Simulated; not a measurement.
Start from `[SiH3]/C=C1\C[Se]1` and change one atom or group (the configuration at the double bond changes too) to get `C/C=C1/C[Se]1`.

PBE0-D4/def2-TZVP geometries, multiplicity 1.

Scalar relativity is left out up to krypton.

```
                                        property  `[SiH3]/C=C1\C[Se]1`
size of the dipole moment (B3LYP/def2-TZVPP) / D                  0.76
               LUMO energy (PBE/def2-TZVPP) / eV                 -1.70
         HOMO–LUMO gap (ωB97M-V/def2-TZVPP) / eV                  9.69
              HOMO energy (PBE0/def2-TZVPP) / eV                 -6.47
             LUMO energy (B3LYP/def2-TZVPP) / eV                 -1.02
           HOMO energy (ωB97M-V/def2-TZVPP) / eV                 -8.54
```

Q: What does the change do to each property? (Best estimate.)

A: The calculation gave: 
```tsv
property	`C/C=C1/C[Se]1`	shift
size of the dipole moment (B3LYP/def2-TZVPP) / D	1.52	0.76
LUMO energy (PBE/def2-TZVPP) / eV	-1.44	0.26
HOMO–LUMO gap (ωB97M-V/def2-TZVPP) / eV	9.61	-0.08
HOMO energy (PBE0/def2-TZVPP) / eV	-6.10	0.37
LUMO energy (B3LYP/def2-TZVPP) / eV	-0.77	0.25
HOMO energy (ωB97M-V/def2-TZVPP) / eV	-8.19	0.35
```

With PBE0 the HOMO rises by 0.37 eV and the LUMO rises by 0.27 eV, so the gap narrows by about 0.10 eV. PBE moves the HOMO by 0.39 eV and ωB97M-V by 0.35 eV. Dipoles are sizes alone; their direction can turn.

B3LYP here is the variant with VWN-RPA as its local correlation; programs differ in this.

Spin–orbit coupling is left out; it splits and shifts lone-pair levels of the heavy atoms by tenths of an eV.

Positive LUMOs are unbound, so they and the gaps depend on the basis.

Wall times of runs on species here (11 atoms): PBE0-D4/def2-TZVPP single point (2 runs), 1.6 to 3.9 s each; wB97M-V/def2-TZVPP single point (2 runs), 5.5 to 15 s each; PBE0-D4/def2-TZVP relaxation (2 runs), 12 to 37 s each. They ran on 4 threads of AMD EPYC 9B45 or Arm Neoverse V1. The hosts were shared, so the times are rough. The program was a development build.
